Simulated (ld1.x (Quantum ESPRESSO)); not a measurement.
**Pseudopotential generation for xenon (Xe): ultrasoft, PBE, scalar-relativistic.**

The input file (ld1.x (Quantum ESPRESSO) 7.5):

```
&input
   title='Xe', zed=54., rel=1, dft='PBE', iswitch=3,
   config='[Kr] 4d10 5s2 5p5.5',
   nld=3, rlderiv=1.90, eminld=-7.0, emaxld=5.0, deld=0.02
 /
 &inputp
   pseudotype=3, tm=.true., lloc=-1, rcloc=1.55,
   nlcc=.false.,
   which_augfun='PSQ', rmatch_augfun_nc=.true.,
   file_pseudopw='Xe.UPF', file_wfcaegen='ae.wfc', file_wfcncgen='nc.wfc', file_beta='beta', file_chi='chi', file_wfcusgen='us.wfc'
 /
6
5S  1  0   2.00   0.00  1.40  1.75  0.0
5S  1  0   0.00  -0.35  1.40  1.75  0.0
5P  2  1   5.50   0.00  1.60  1.75  0.0
5P  2  1   0.00  -0.50  1.60  1.75  0.0
4D  3  2  10.00   0.00  1.35  1.65  0.0
4D  3  2   0.00  -1.35  1.35  1.65  0.0
 &test
   configts(1)='4d10 5s2 5p5.5'
 /
```

Command:

```bash
ld1.x < Xe.in > Xe.out
```

Resulting log (shortened: banner, matrices, multipoles, cross overlaps and the repeated all-electron block are left out):

```
Program LD1 v.7.5
     --------------------------- All-electron run ----------------------------

     Xe
     scalar relativistic calculation

     atomic number is 54.00
     dft =PBE   lsd =0 sic =0 latt =0  beta=0.20 tr2=1.0E-14
     Exchange-correlation= PBE
                           (   1   4   3   4   0   0   0)
     mesh =1249 r(mesh) = 100.58629 a.u. xmin = -7.00 dx = 0.01250
     1 Ry =  13.60569312 eV, c = 137.03599908

     n l     nl                  e(Ry)          e(Ha)          e(eV)
     1 0     1S 1( 2.00)     -2526.7623     -1263.3811    -34378.3520
     2 0     2S 1( 2.00)      -393.5434      -196.7717     -5354.4308
     2 1     2P 1( 6.00)      -353.1474      -176.5737     -4804.8152
     3 0     3S 1( 2.00)       -80.7812       -40.3906     -1099.0839
     3 1     3P 1( 6.00)       -67.7364       -33.8682      -921.6004
     4 0     4S 1( 2.00)       -14.8704        -7.4352      -202.3217
     4 1     4P 1( 6.00)       -10.7403        -5.3702      -146.1294
     3 2     3D 1(10.00)       -48.3983       -24.1992      -658.4930
     4 2     4D 1(10.00)        -4.7212        -2.3606       -64.2349
     5 0     5S 1( 2.00)        -1.7847        -0.8924       -24.2827
     5 1     5P 1( 5.50)        -0.9188        -0.4594       -12.5006

     final scf error:  6.1E-16 reached in  24 iterations

     Etot =  -14894.229107 Ry,   -7447.114554 Ha, -202646.310534 eV

     Ekin =   15663.350654 Ry,    7831.675327 Ha,  213110.742275 eV
     Encl =  -36031.399407 Ry,  -18015.699703 Ha, -490232.163121 eV
     Eh   =    5846.684088 Ry,    2923.342044 Ha,   79548.189484 eV
     Exc  =    -372.864442 Ry,    -186.432221 Ha,   -5073.079172 eV

     normalization and overlap integrals

     s(1S/1S) =  1.000000  <r> =   0.0267  <r2> =    0.0010  r(max) =   0.0172
     s(2S/2S) =  1.000000  <r> =   0.1146  <r2> =    0.0155  r(max) =   0.0964
     s(2P/2P) =  1.000000  <r> =   0.1003  <r2> =    0.0123  r(max) =   0.0780
     s(3S/3S) =  1.000000  <r> =   0.3064  <r2> =    0.1073  r(max) =   0.2790
     s(3P/3P) =  1.000000  <r> =   0.3044  <r2> =    0.1074  r(max) =   0.2721
     s(4S/4S) =  1.000000  <r> =   0.7167  <r2> =    0.5799  r(max) =   0.6610
     s(4P/4P) =  1.000000  <r> =   0.7648  <r2> =    0.6660  r(max) =   0.6949
     s(3D/3D) =  1.000000  <r> =   0.2809  <r2> =    0.0933  r(max) =   0.2256
     s(4D/4D) =  1.000000  <r> =   0.8765  <r2> =    0.8970  r(max) =   0.7490
     s(5S/5S) =  1.000000  <r> =   1.8436  <r2> =    3.8406  r(max) =   1.6258
     s(5P/5P) =  1.000000  <r> =   2.2464  <r2> =    5.7819  r(max) =   1.8889

     ------------------------ End of All-electron run ------------------------

     --------------------- Generating US pseudopotential ---------------------

      Generating local potential from pseudized AE potential:
      Matching radius rcloc =   1.5500

      Local pseudo, rcloc= 1.547 Estimated cut-off energy=    10.27 Ry
      Wfc-us  5S rcutus= 1.752  Estimated cut-off energy=    15.01 Ry
      Wfc-us  5S rcutus= 1.752  Estimated cut-off energy=    17.46 Ry
      Wfc-us  5P rcutus= 1.752  Estimated cut-off energy=    23.86 Ry
      Wfc-us  5P rcutus= 1.752  Estimated cut-off energy=    24.39 Ry
      Wfc-us  4D rcutus= 1.667  Estimated cut-off energy=    44.55 Ry
      Wfc-us  4D rcutus= 1.667  Estimated cut-off energy=    77.61 Ry

     Q pseudized with Bessel functions
     Expected ecutrho=     224.8999 due to l1=  2   l2=  2

     ------------------- End of pseudopotential generation -------------------

     Computing logarithmic derivative in   1.90082
     Computing logarithmic derivative in   1.90082
     Computing the partial wave expansion
     R is outside the sphere for l=    0 j= 0.00
     R is outside the sphere for l=    0 j= 0.00
     R is outside the sphere for l=    1 j= 0.00
     R is outside the sphere for l=    1 j= 0.00
     R is outside the sphere for l=    2 j= 0.00
     R is outside the sphere for l=    2 j= 0.00

     ---------------------- Testing the pseudopotential ----------------------

     Xe
     scalar relativistic calculation

     atomic number is 54.00   valence charge is 18.00
     dft =PBE   lsd =0 sic =0 latt =0  beta=0.20 tr2=1.0E-14
     mesh =1249 r(mesh) = 100.58629 xmin = -7.00 dx = 0.01250

     n l     nl             e AE (Ry)        e PS (Ry)    De AE-PS (Ry)
     3 2     4D   1(10.00)       -4.72118       -4.72118       -0.00000
     1 0     5S   1( 2.00)       -1.78474       -1.78475        0.00001
     2 1     5P   1( 5.50)       -0.91877       -0.91878        0.00000

     eps = 1.2E-15  iter =  4

     Etot =  -14894.229107 Ry,   -7447.114554 Ha, -202646.310534 eV
     Etotps =  -258.611177 Ry,    -129.305588 Ha,   -3518.584308 eV

     Ekin =      42.293493 Ry,      21.146747 Ha,     575.432287 eV
     Encl =    -546.591346 Ry,    -273.295673 Ha,   -7436.754120 eV
     Ehrt =     210.077670 Ry,     105.038835 Ha,    2858.252316 eV
     Ecxc =     -23.947465 Ry,     -11.973733 Ha,    -325.821864 eV
     Epseu=      59.556471 Ry,      29.778236 Ha,     810.307073 eV

     ---------------------- End of pseudopotential test ----------------------
```

Generation and configuration tests took about 1.7 s on one core of a shared server CPU.

Transferability test of the new file with ld1.x, input:

```
&input
   title='Xe', zed=54., rel=1, dft='PBE', iswitch=2,
   config='[Kr] 4d10 5s2 5p5.5'
 /
 &test
   file_pseudo='Xe.UPF', nconf=8,
   configts(1)='4d10 5s2 5p5.5',
   configts(2)='4d10 5s2 5p6',
   configts(3)='4d10 5s2 5p5',
   configts(4)='4d10 5s2 5p4',
   configts(5)='4d10 5s2 5p3',
   configts(6)='4d10 5s1 5p6',
   configts(7)='4d10 5s2 5p2',
   configts(8)='4d9 5s2 5p6'
 /
```

```bash
ld1.x < Xe.test.in > Xe.test.out
```

Pseudopotential blocks of its output, shortened (energy terms left out):

```
     ---------------------- Testing the pseudopotential ----------------------

     n l     nl             e AE (Ry)        e PS (Ry)    De AE-PS (Ry)
     3 2     4D   1(10.00)       -4.72118       -4.72118       -0.00000
     1 0     5S   1( 2.00)       -1.78474       -1.78475        0.00001
     2 1     5P   1( 5.50)       -0.91877       -0.91878        0.00000

     eps = 1.2E-15  iter =  4

     Etot =  -14894.229107 Ry,   -7447.114554 Ha, -202646.310534 eV
     Etotps =  -258.611177 Ry,    -129.305588 Ha,   -3518.584308 eV

     ---------------------- End of pseudopotential test ----------------------

          ---------------------- Testing the pseudopotential ----------------------

     n l     nl             e AE (Ry)        e PS (Ry)    De AE-PS (Ry)
     3 2     4D   1(10.00)       -4.36464       -4.36401       -0.00063
     1 0     5S   1( 2.00)       -1.45100       -1.45096       -0.00004
     2 1     5P   1( 6.00)       -0.60521       -0.60519       -0.00002

     eps = 5.6E-15  iter = 10

     Etot =  -14894.609192 Ry,   -7447.304596 Ha, -202651.481857 eV
     Etotps =  -258.991374 Ry,    -129.495687 Ha,   -3523.757161 eV
     dEtot_ae =      -0.380085 Ry
     dEtot_ps =      -0.380198 Ry,   Delta E=       0.000112 Ry

     ---------------------- End of pseudopotential test ----------------------

          ---------------------- Testing the pseudopotential ----------------------

     n l     nl             e AE (Ry)        e PS (Ry)    De AE-PS (Ry)
     3 2     4D   1(10.00)       -5.10219       -5.10300        0.00081
     1 0     5S   1( 2.00)       -2.13716       -2.13724        0.00008
     2 1     5P   1( 5.00)       -1.25006       -1.25012        0.00007

     eps = 7.9E-15  iter =  8

     Etot =  -14893.687743 Ry,   -7446.843871 Ha, -202638.944900 eV
     Etotps =  -258.069633 Ry,    -129.034816 Ha,   -3511.216229 eV
     dEtot_ae =       0.541364 Ry
     dEtot_ps =       0.541544 Ry,   Delta E=      -0.000180 Ry

     ---------------------- End of pseudopotential test ----------------------

          ---------------------- Testing the pseudopotential ----------------------

     n l     nl             e AE (Ry)        e PS (Ry)    De AE-PS (Ry)
     3 2     4D   1(10.00)       -5.92763       -5.93064        0.00302
     1 0     5S   1( 2.00)       -2.88865       -2.88898        0.00033
     2 1     5P   1( 4.00)       -1.95736       -1.95766        0.00030

     eps = 8.6E-15  iter =  9

     Etot =  -14892.089090 Ry,   -7446.044545 Ha, -202617.194117 eV
     Etotps =  -256.470342 Ry,    -128.235171 Ha,   -3489.456768 eV
     dEtot_ae =       2.140017 Ry
     dEtot_ps =       2.140835 Ry,   Delta E=      -0.000818 Ry

     ---------------------- End of pseudopotential test ----------------------

          ---------------------- Testing the pseudopotential ----------------------

     n l     nl             e AE (Ry)        e PS (Ry)    De AE-PS (Ry)
     3 2     4D   1(10.00)       -6.82643       -6.83252        0.00608  !
     1 0     5S   1( 2.00)       -3.69193       -3.69260        0.00067
     2 1     5P   1( 3.00)       -2.71470       -2.71534        0.00064

     eps = 8.6E-15  iter =  9

     Etot =  -14889.757517 Ry,   -7444.878759 Ha, -202585.471456 eV
     Etotps =  -254.137612 Ry,    -127.068806 Ha,   -3457.718355 eV
     dEtot_ae =       4.471590 Ry
     dEtot_ps =       4.473565 Ry,   Delta E=      -0.001975 Ry

     ---------------------- End of pseudopotential test ----------------------

          ---------------------- Testing the pseudopotential ----------------------

     n l     nl             e AE (Ry)        e PS (Ry)    De AE-PS (Ry)
     3 2     4D   1(10.00)       -5.19813       -5.19650       -0.00163
     1 0     5S   1( 1.00)       -2.19052       -2.18992       -0.00061
     2 1     5P   1( 6.00)       -1.29223       -1.29228        0.00005

     eps = 5.0E-15  iter = 10

     Etot =  -14892.795053 Ry,   -7446.397526 Ha, -202626.799228 eV
     Etotps =  -257.177207 Ry,    -128.588603 Ha,   -3499.074152 eV
     dEtot_ae =       1.434055 Ry
     dEtot_ps =       1.433970 Ry,   Delta E=       0.000084 Ry

     ---------------------- End of pseudopotential test ----------------------

          ---------------------- Testing the pseudopotential ----------------------

     n l     nl             e AE (Ry)        e PS (Ry)    De AE-PS (Ry)
     3 2     4D   1(10.00)       -7.78928       -7.79923        0.00996  !
     1 0     5S   1( 2.00)       -4.53805       -4.53891        0.00086
     2 1     5P   1( 2.00)       -3.51362       -3.51442        0.00080

     eps = 3.2E-15  iter =  9

     Etot =  -14886.647427 Ry,   -7443.323714 Ha, -202543.156526 eV
     Etotps =  -251.025854 Ry,    -125.512927 Ha,   -3415.380732 eV
     dEtot_ae =       7.581680 Ry
     dEtot_ps =       7.585323 Ry,   Delta E=      -0.003643 Ry

     ---------------------- End of pseudopotential test ----------------------
```

The test run then stopped with an error in chargeps: “negative rho”.
